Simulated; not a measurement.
Program: an electronic-structure code. Geometries: PBE0-D4/def2-TZVP. ΔE: electronic, gas phase. CCSD(T)/CBS adds triple-zeta CCSD(T) − MP2 to the extrapolated MP2 energy (def2 sets, frozen cores). Functionals use def2-TZVPP. For Ga outer-core shells are correlated without core-valence functions, which leaves a few kJ/mol of doubt a bond. Scalar relativity is left out up to krypton. Each species was taken in one conformer, which may not be the lowest.

Consider the redistribution: `CO[Si](N)(F)F` + `[F][GaH][SiH3]` → `CO[SiH](N)F` + `[F][Ga]([F])[SiH3]`.

| species | revPBE energy (Eh) |
| --- | --- |
| `CO[Si](N)(F)F` | -660.46822 |
| `[F][GaH][SiH3]` | -2316.44484 |
| `CO[SiH](N)F` | -561.13906 |
| `[F][Ga]([F])[SiH3]` | -2415.75561 |

(1) Work out ΔE.

Largest T1 diagnostic among the species: 0.015.

## Answers

(1) ΔE = (-561.13906) + (-2415.75561) − (-660.46822) − (-2316.44484) = 0.01839 Eh = +11.5 kcal/mol. CCSD(T)/CBS gives +14.8 kcal/mol.

From BLYP to BHLYP (50 % exact exchange), in def2-TZVPP and without D4, ΔE moves by +3.5 kcal/mol. Leaving LDA and LC-ωPBE aside and taking each functional with its dispersion term where it has one, the values, not all of them listed here, spread over 4.2 kcal/mol, from BLYP-D4 to B97M-V. LDA lies +2.9 kcal/mol from PBE without D4.

Wall times of runs on species here (7 to 11 atoms): BLYP-D4/def2-TZVPP single point (4 runs), 1.1 to 2.5 s each; LC-wPBE/def2-TZVPP single point (3 runs), 1.7 to 2.8 s each; PBE0-D4/def2-TZVP relaxation (4 runs), 13 to 36 s each; PBE0-D4/def2-TZVP vibrational analysis (4 runs), 49 s to 2.9 min each. They ran on 4 threads of Arm Neoverse V1 (where recorded). Some hosts were shared, and the program was a development build.
